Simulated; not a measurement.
Molecule: C5H7Ge, net charge 0, doublet state. SMILES: C1CC=[C](C=1)[GeH2]
Structure (B3LYP-D3(BJ)/def2-TZVP minimum search):
```xyz
13

Ge     1.6023    -0.0926     0.2626
C     -0.2949     0.0336    -0.0559
C     -1.0788     1.1100     0.2018
C     -2.5077     0.7899    -0.1212
C     -2.4364    -0.6341    -0.5880
C     -1.1632    -1.0549    -0.5384
H      2.2873    -1.0081    -0.7787
H      2.2460     1.3126     0.2788
H     -0.7497     2.0677     0.5782
H     -3.1611     0.9077     0.7524
H     -2.9125     1.4582    -0.8911
H     -3.2925    -1.2054    -0.9151
H     -0.8060    -2.0360    -0.8184
```
Charge 0, spin multiplicity 2.

Wanted: atomisation energy, in kcal/mol. Terms: no spin-orbit coupling; non-relativistic; atomisation electronic, to ground-state atoms; dispersion terms only where a functional's name holds one; UHF or UKS for open shells. At B3LYP/STO-3G the Ge atom's lowest solution found is spin-contaminated (⟨S²⟩ = 2.21, against 2 for a pure triplet). Ab initio and DFT rows: single points at B3LYP-D3(BJ) geometries.

```csv
species,coefficient,"E at B3LYP/STO-3G, Eh","E at PBE/def2-TZVPD, Eh"
[GeH2][C]1=CCC=C1,-1,-2245.33884,-2271.15611
C atom,+5,-37.35240,-37.79605
Ge atom,+1,-2052.84638,-2076.60198
H atom,+7,-0.46753,-0.49962
```

 1 Eh = 627.5095 kcal/mol.

Problem. Work the quantity out at each level.

Solution. 
- B3LYP/STO-3G: the sum of coefficient times E is 2.45775 Eh, or 1542.26 kcal/mol. Result: 1542.3 kcal/mol.
- PBE/def2-TZVPD: the sum of coefficient times E is 2.07654 Eh, or 1303.05 kcal/mol. Result: 1303.0 kcal/mol.
